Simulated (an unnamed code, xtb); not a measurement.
**C4H4Sn: which of two structures lies lower**

We compare X, `C#[C][SnH2][C]#C`, a singlet, with Y, a singlet given by its coordinates. Both are isolated molecules in the gas phase, relaxed with PBE0-D4/def2-SVP.

X (Å):

| atom | x (Å) | y (Å) | z (Å) |
| --- | --- | --- | --- |
| C | -3.1410 | 1.3718 | -0.5505 |
| C | -2.2836 | 0.8113 | 0.1062 |
| C | 0.9094 | 0.9697 | 1.1733 |
| C | 1.9352 | 1.6238 | 1.1459 |
| Sn | -0.8349 | -0.1760 | 1.2404 |
| H | -3.8955 | 1.8716 | -1.1325 |
| H | -0.5267 | -1.7009 | 0.5448 |
| H | -1.3692 | -0.2829 | 2.8551 |
| H | 2.8397 | 2.2059 | 1.1184 |

Y (Å):

```xyz
9

C    -3.1582   -0.0389    0.2064
C    -2.3066    0.8171    0.0076
C     0.6618    1.6021    0.7251
C     0.5847    0.4610    1.4263
Sn   -0.9637    2.4280   -0.4739
H    -3.9024   -0.7956    0.3856
H     1.6088    2.1600    0.7566
H    -0.3302   -0.1439    1.4380
H     1.4282    0.0796    2.0181
```

Close contacts (Å): C1–C2 1.22, C2–Sn5 2.15, C3–C4 1.34, C3–Sn5 2.18, C1–H6 1.08, C3–H7 1.10, C4–H8 1.10, C4–H9 1.10.

Runs give these differences E(Y) − E(X): GFN2-xTB −201.3 kJ/mol; HF/STO-3G +73.2 kJ/mol (at GFN2-xTB geometries); r2SCAN-D4/def2-SVP −150.2 kJ/mol (at GFN2-xTB geometries).

Q: Estimate which is lower in electronic energy at CCSD(T)/def2-SVP + ΔMP2/def2-TZVPP, and by roughly how much.

A: The CCSD(T)/def2-SVP + ΔMP2/def2-TZVPP calculation puts structure Y lower, by 124.4 kJ/mol.

Level by level:

| level | geometry | E(Y) − E(X) (kJ/mol) | departure from the last row (kJ/mol) | job, with rough time for the two |
| --- | --- | --- | --- | --- |
| GFN2-xTB | GFN2-xTB | −201.3 | −76.9 | optimisation |
| HF/STO-3G | GFN2-xTB | +73.2 | +197.6 | single point, 1.8 s |
| r2SCAN-D4/def2-SVP | GFN2-xTB | −150.2 | −25.8 | single point, 4.4 s |
| PBE0-D4/def2-SVP | PBE0-D4/def2-SVP | −153.7 | −29.3 | optimisation, 62 s |
| HF/def2-SVP | PBE0-D4/def2-SVP | −120.6 | +3.8 | part of the CCSD(T) run |
| MP2/def2-SVP | PBE0-D4/def2-SVP | −104.4 | +19.9 | part of the CCSD(T) run |
| CCSD(T)/def2-SVP | PBE0-D4/def2-SVP | −118.2 | +6.2 | single point |
| CCSD(T)/def2-SVP + ΔMP2/def2-TZVPP | PBE0-D4/def2-SVP | −124.4 |  | single point, 40 s |

HF/STO-3G puts the two in the other order. The largest departure from CCSD(T)/def2-SVP + ΔMP2/def2-TZVPP is that of HF/STO-3G, 197.6 kJ/mol. The last row adds to CCSD(T) the change of the MP2 difference between the two basis sets, here −6.2 kJ/mol.

With harmonic frequencies from PBE0-D4/def2-SVP (ideal gas, rigid rotor, one conformer each, 298.15 K, 1 atm): the zero-point term adds +21.5 kJ/mol; ΔH is −103.6 and ΔG −105.2 kJ/mol.

The correlated steps freeze 8 core orbitals; the filled d shell of Sn is correlated, in a basis made for valence electrons. Atoms past krypton carry core potentials in the def2 sets, other sets are all-electron and non-relativistic, and no spin–orbit term is included. Run with the unnamed code, xtb 6.7.1; the last row on 2 threads of AMD EPYC 7R43 64-Core Processor (Zen 3) on a shared host.
